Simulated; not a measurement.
Ag2+, 45 electrons, occupied as [Ar] 3d10 4s1 4p6 4d9 4f1 (not the ground configuration). Calculated with a radial shooting solver on a logarithmic mesh with Libxc functionals: scalar-relativistic Kohn-Sham, SCAN, spin-unpolarised, spherical densities, finite nucleus; meta-GGA in the generalised Kohn-Sham scheme; Fermi nuclear charge, rms radius 4.5454 fm.

Local quantities along the radius. ELF = 1/(1 + alpha^2) is the electron localisation function; alpha = (tau - tau_W)/tau_unif compares the Pauli kinetic energy density with that of the uniform gas; r v_xc is r times the local exchange-correlation potential (hartree bohr, multiplicative part alone); s = |grad rho|/(2 (3 pi^2)^(1/3) rho^(4/3)) is the reduced gradient. tau is taken from the large components.

r (bohr),ELF,alpha,r v_xc,s
0.002693,0.999,0.02484,-0.1651,0.5339
0.003679,0.999,0.02774,-0.2051,0.5092
0.004987,0.999,0.03265,-0.2543,0.5001
0.006812,0.998,0.04148,-0.3159,0.5057
0.009307,0.997,0.05791,-0.3882,0.5275
0.01271,0.992,0.09135,-0.4692,0.5682
0.01723,0.974,0.1649,-0.5564,0.6283
0.02354,0.888,0.3555,-0.6832,0.7025
0.03216,0.592,0.8299,0.1950,0.7281
0.04359,0.326,1.437,-0.6650,0.5671
0.05955,0.418,1.179,-0.4981,0.3187
0.08135,0.700,0.6549,-1.025,0.3129
0.1102,0.740,0.5922,-1.158,0.4564
0.1506,0.433,1.145,-1.310,0.5340
0.2058,0.353,1.355,-1.079,0.2711
0.2811,0.699,0.6559,-1.456,0.2713
0.381,0.745,0.5853,-1.493,0.5395
0.5205,0.275,1.624,-0.9083,0.7634
0.711,0.351,1.361,-1.167,0.2354
0.9637,0.727,0.6125,-1.449,0.3811
1.317,0.619,0.7849,-1.009,0.7372
1.799,0.276,1.621,-0.7420,1.318
2.438,0.034,5.351,-0.5207,2.395
3.33,0.002,21.77,-0.3831,1.539
4.549,0.006,12.58,-0.4620,0.6126
6.215,0.008,10.85,-0.5518,1.320
8.423,0.003,16.97,-0.4555,3.240
11.51,0.000,62.92,-0.2183,10.42
15.72,0.000,699.3,-0.04726,52.10

On this mesh the ELF has minima near r = 0.044, 0.18, 0.61 bohr, which separate the shells, and maxima near 0.095 (0.76), 0.33 (0.77), 0.96 (0.73).

Time and hardware: the run behind this needed 0.1 s of wall time on one thread of Intel Xeon Platinum 8375C. The host was shared with other jobs, which can slow a run.
